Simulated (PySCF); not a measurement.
HN$_{2}$ (SMILES N#[NH+]), charge +1, singlet, geometry from GFN2-xTB.

Here is a job for PySCF.
```python
from pyscf import gto, scf, dft

mol = gto.M(
    atom='''
N    -0.000000   -0.000000   -0.644814
N     0.000000    0.000000    0.435382
H     0.000000    0.000000    1.466024
''',
    basis='6-31+g*',
    charge=1,
    spin=0,
    verbose=4,
)

mf = dft.RKS(mol)
mf.xc = 'm062x'
mf = mf.density_fit(auxbasis='def2-universal-jkfit')
mf.kernel()
```

Question: What HOMO energy does DF-M062X/6-31+G* run with PySCF give?

Answer: -24.18 eV

Question: What total energy does DF-M062X/6-31+G* give?

Answer: -109.676309 Ha

Question: Predict the HOMO-LUMO gap from DF-M062X/6-31+G*.

Answer: 15.58 eV
